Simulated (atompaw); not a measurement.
# Cutoff test, Se (Z = 34), PAW (atompaw)

| Quantity | Value |
| --- | --- |
| Element | selenium |
| Generator | atompaw 4.2.0.5 |
| Type | PAW |
| Functional | LDA (PW92) |
| Relativity | scalar-relativistic |
| Frozen core | [Ar] |
| Valence charge | 16 |
| Reference configuration | 3d10 4s1.75 4p4.25 |
| Partial waves | 4s (bound): rc 1.90 bohr; 4s channel at 0.5 Ry: rc 1.90 bohr; 4p (bound): rc 1.90 bohr; 4p channel at 0.9 Ry: rc 1.90 bohr; 3d (bound): rc 1.20 bohr; 3d channel at 1.15 Ry: rc 1.20 bohr |
| Local potential | troulliermartins scheme with l = 3 at 0 Ry, radius 1.75 bohr |
| Core correction | smooth core density matched at 1.30 bohr |
| Augmentation charge | sinc compensation charge, radius 1.45 bohr; PAW radius 1.90 bohr; waves and projectors: custom rrkj vanderbiltortho |

The pseudo-atom Hamiltonian at the reference potential is diagonalised in spherical Bessel functions j_l(qr) that vanish at 20 bohr, with q² up to the cutoff. All-electron valence levels (Ry): 4s -1.3007, 4p -0.5006, 3d -3.9533.

Problem. How do the lowest levels (Ry) of each channel move with the cutoff, and are there ghosts?

Solution.

```tsv
cutoff (Ry)	s #1	p #1	p #2	d #1	d #2	f #1	f #2	Σ f·Δε (mRy)
8	-1.3000	-0.4846	0.0314	0.0670	0.1412	0.1163	0.2477	40272.4
21	-1.3007	-0.5005	0.0309	0.0657	0.1327	0.1163	0.2476	40190.1
40	-1.3008	-0.5006	0.0309	-3.4206	0.0678	0.1163	0.2476	5326.6
70	-1.3008	-0.5007	0.0309	-3.9503	0.0678	0.1163	0.2476	29.3
110	-1.3008	-0.5007	0.0309	-3.9527	0.0678	0.1163	0.2476	5.2
200	-1.3008	-0.5007	0.0309	-3.9533	0.0678	0.1163	0.2476	0.2
400	-1.3008	-0.5007	0.0309	-3.9533	0.0678	0.1163	0.2476	0.0
```

Result: no extra level below or beside the all-electron valence levels (s, p, d, f tested); 10 mRy is reached at 100 Ry and 1 mRy at 160 Ry.

Timing: the atompaw run behind this took 3.5 s of wall time on one thread (processor not recorded).
